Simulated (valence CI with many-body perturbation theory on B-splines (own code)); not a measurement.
**Energy levels of Fm⁴⁹⁺**

Level of theory: configuration interaction combined with many-body perturbation theory (CI+MBPT): five valence electrons over a frozen Dirac-Fock core [Kr] 4d10, a basis of 7 s, 7 p, 7 d, 7 f, 4 g, 2 h functions for each j, with the one-electron correlation potential Σ1, the two-electron term Σ2, the three-electron term Σ3, Breit, model QED; selected CI, second order for the rest (own B-spline code, finite nucleus).

No measured spectrum was set against this ion. As an estimate, large intervals hold to a few tenths of a per cent, small ones and those within an open d or f shell to about a per cent. Among the levels kept, up to 520 cm⁻¹ of a level comes from second order outside the variational space, and about a tenth of that is noise between levels of different J, which matters for small intervals. Only levels of the ground parity were solved; by the run's estimate the other parity begins above the list, which can be wrong where configurations are misplaced.

Levels 1 to 45 of 50, with energies above the lowest level, (4f5/2^5) J=5/2. "Leading %" is the weight of the configuration and term that name the level; weights of strongly mixed levels are sums over their largest components and can fall short. In the jj column 3d3/2^4 stands for four electrons in 3d with j = 3/2. Lifetimes count E1, E2, E3, M1 and M2 decay at the calculated energies, and are blank where another channel may lead or the interval is too uncertain; long ones can be off by a factor of two.

```
No.  Configuration  Term     J  E (cm⁻¹)  Leading %       g              Leading jj  Lifetime
  1            4f5   4G°   5/2         0         35   0.746          4f5/2^5 (96 %)          
  2            4f5   6H°   7/2    146780         41   0.970    4f5/2^4 4f7/2 (96 %)   7.99 μs
  3            4f5   6H°   5/2    159130         32   0.908    4f5/2^4 4f7/2 (94 %)   9.22 μs
  4            4f5   4F°   3/2    166590         37   0.838    4f5/2^4 4f7/2 (97 %)   15.2 μs
  5            4f5   6F°   1/2    182490         38  -0.079    4f5/2^4 4f7/2 (93 %)   4.78 ms
  6            4f5   2L°  15/2    191200         28   0.990    4f5/2^4 4f7/2 (98 %)          
  7            4f5   6H°   9/2    196000         24   1.003    4f5/2^4 4f7/2 (89 %)    317 μs
  8            4f5   4I°  11/2    209100         21   1.001    4f5/2^4 4f7/2 (92 %)   23.5 ms
  9            4f5   2K°  13/2    214740         21   0.992    4f5/2^4 4f7/2 (92 %)   7.91 ms
 10            4f5   6F°   7/2    225880         19   1.076    4f5/2^4 4f7/2 (82 %)   75.6 μs
 11            4f5   2G°   9/2    248870         17   1.084    4f5/2^4 4f7/2 (84 %)    254 μs
 12            4f5   4P°   5/2    266770         18   1.258    4f5/2^4 4f7/2 (86 %)   41.8 μs
 13            4f5   4G°  11/2    276480         24   1.112    4f5/2^4 4f7/2 (83 %)    496 μs
 14            4f5   4P°   3/2    288080         27   1.511    4f5/2^4 4f7/2 (92 %)    243 μs
 15            4f5   6H°   9/2    326740         34   1.022  4f5/2^3 4f7/2^2 (90 %)   4.14 μs
 16            4f5   6F°   5/2    333910         33   0.909  4f5/2^3 4f7/2^2 (94 %)   3.67 μs
 17            4f5   4M°  15/2    342430         35   1.058  4f5/2^3 4f7/2^2 (97 %)   9.00 μs
 18            4f5   4F°   3/2    345300         48   0.755  4f5/2^3 4f7/2^2 (96 %)   5.67 μs
 19            4f5   6H°  11/2    345980         41   1.039  4f5/2^3 4f7/2^2 (87 %)   8.19 μs
 20            4f5   2G°   7/2    349440         23   1.037  4f5/2^3 4f7/2^2 (84 %)   5.13 μs
 21            4f5   2P°   1/2    350800         52   0.209  4f5/2^3 4f7/2^2 (92 %)   5.56 μs
 22            4f5   4L°  13/2    352520         32   1.048  4f5/2^3 4f7/2^2 (90 %)   10.0 μs
 23            4f5   4M°  17/2    359210         52   1.016  4f5/2^3 4f7/2^2 (99 %)   11.9 μs
 24            4f5   4D°   7/2    369550         17   1.181  4f5/2^3 4f7/2^2 (49 %)   19.0 μs
 25            4f5   2D°   5/2    373720         18   1.139  4f5/2^3 4f7/2^2 (83 %)   6.24 μs
 26            4f5   4G°   7/2    376510         26   1.093  4f5/2^3 4f7/2^2 (64 %)   16.7 μs
 27            4f5   6F°   9/2    379550         29   1.077  4f5/2^3 4f7/2^2 (83 %)   10.3 μs
 28            4f5   4L°  15/2    385480         48   1.002  4f5/2^3 4f7/2^2 (96 %)   17.9 μs
 29            4f5   2N°  19/2    388230         36   1.027  4f5/2^3 4f7/2^2 (95 %)   2.84 ms
 30            4f5   4H°   9/2    388330         33   1.033  4f5/2^3 4f7/2^2 (92 %)   15.2 μs
 31            4f5   2N°  21/2    390050         47   1.030  4f5/2^3 4f7/2^2 (98 %)    19.1 s
 32            4f5   4P°   3/2    390230         37   1.554  4f5/2^3 4f7/2^2 (93 %)   12.3 μs
 33            4f5   4I°  11/2    395170         24   1.023  4f5/2^3 4f7/2^2 (94 %)   23.7 μs
 34            4f5   2M°  17/2    395370         51   0.998  4f5/2^3 4f7/2^2 (98 %)   9.59 ms
 35            4f5   4K°  13/2    396960         38   0.999  4f5/2^3 4f7/2^2 (96 %)   17.1 μs
 36            4f5   2K°  13/2    401330         32   1.017  4f5/2^3 4f7/2^2 (96 %)   21.5 μs
 37            4f5   6F°  11/2    410200         27   1.107  4f5/2^3 4f7/2^2 (76 %)          
 38            4f5   4F°   9/2    410440         23   1.054  4f5/2^3 4f7/2^2 (94 %)   9.27 μs
 39            4f5   4G°   5/2    412220         39   0.844  4f5/2^3 4f7/2^2 (91 %)   17.4 μs
 40            4f5   2K°  15/2    425340         40   1.067  4f5/2^3 4f7/2^2 (95 %)   36.4 μs
 41            4f5   4D°   7/2    427500         24   1.123  4f5/2^3 4f7/2^2 (86 %)   12.1 μs
 42            4f5   4G°   5/2    430270         39   1.098  4f5/2^3 4f7/2^2 (93 %)   6.34 μs
 43            4f5   2H°  11/2    436000         38   0.994  4f5/2^3 4f7/2^2 (93 %)          
 44            4f5   2D°   3/2    441100         28   1.256  4f5/2^3 4f7/2^2 (96 %)   13.3 μs
 45            4f5   4H°   7/2    441440         31   0.906  4f5/2^3 4f7/2^2 (92 %)   26.2 μs
```

Where two levels of one J and parity lie close, their mixing, g and order are uncertain.

The ionisation energy to 4f4 5I_4 of the next ion comes out as 2643.4 eV (NIST: 2590 ± 120 eV (theoretical)). All 50 levels together are meant to be complete up to 467750 cm⁻¹.

Cost: the run behind this needed 12 min of wall time on one thread of Intel Xeon Platinum 8259CL (Skylake/Cascade Lake). The host was shared with other jobs, which can slow a run.
